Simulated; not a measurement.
Harmonic frequencies (cm⁻¹) at PBE0-D4/def2-TZVP from the program: 159, 266, 288, 331, 392, 409, 433, 475, 651, 780, 782, 809, 855, 947, 967, 1009, 1052, 1124, 1181, 1212, 1263, 1352, 1393, 1421, 1506, 2568, 2587, 2672, 2683, 2711, 3131, 3223, 3841.

Each molecule was computed in one conformer, which needn't be the lowest.

Question: Which molecule is it?
A. `[AlH2][CH]1C[SiH2]1`
B. `BC(B)(C)O`
C. `CBBOC`
D. `BCB(C)O`

Answer: B.

Wall times of runs on species here: PBE0-D4/def2-TZVP vibrational analysis (4 runs), 2.3 to 3.6 min each. They ran on 2 to 4 threads of Arm Neoverse V1 (where recorded). Some shared hosts; development build.
